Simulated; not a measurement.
Gas-phase electronic energies from the program, PBE0-D4/def2-TZVP geometries. CCSD(T)/CBS is the MP2 limit (def2-TZVPP, def2-QZVPP) plus CCSD(T) − MP2 in def2-TZVPP, frozen cores. This one scheme is used for every species. DFT in def2-TZVPP. Each species was taken in one conformer, which may not be the lowest.

Consider the substitution at a C–Al bond: `[OH][AlH][C]#CS` + H–F → `FC#CS` + `[OH][AlH2]`.

```tsv
level	ΔE (kJ/mol)
r2SCAN-D4	216.5
r2SCAN0-D4	218.1
HF/def2-SVP	193.2
CCSD/def2-SVP	192.5
HF/def2-TZVPP	210.3
MP2/def2-QZVPP	240.7
MP2/CBS(def2)	243.3
CCSD/CBS(def2)	228.3
```

(1) What does CCSD(T)/CBS give? (An estimate is asked.)

Largest T1 diagnostic among the species: 0.014.

Results:

(1) Computed: +231.0 kJ/mol. The listed levels differ from it by -14.5, -12.9, -37.8, -38.5, -20.7, 9.7, 12.3, -2.7 kJ/mol.

In def2-TZVPP, CCSD(T) changes the Hartree–Fock value by +14.7 kJ/mol (the triples alone add +2.6 kJ/mol) and MP2 changes it by +27.0 kJ/mol. At CCSD(T), def2-SVP lies −37.9 kJ/mol from the extrapolated value and def2-TZVPP −5.9 kJ/mol. From BLYP to BHLYP (50 % exact exchange), in def2-TZVPP and without D4, ΔE moves by +10.0 kJ/mol.

CCSD(T)/CBS has its own doubt, a few kJ/mol and more with outer-core shells, so smaller differences from it don't rank the levels.

Wall times of runs on species here (2 to 8 atoms): CCSD(T)/def2-SVP single point (4 runs), 0.15 to 3.9 s each; PBE0-D4/def2-TZVP vibrational analysis (4 runs), 1.2 s to 2.7 min each. They ran on 2 threads of Arm Neoverse V1 or Arm Neoverse V2 (where recorded). Some hosts were shared, and the program was a development build.
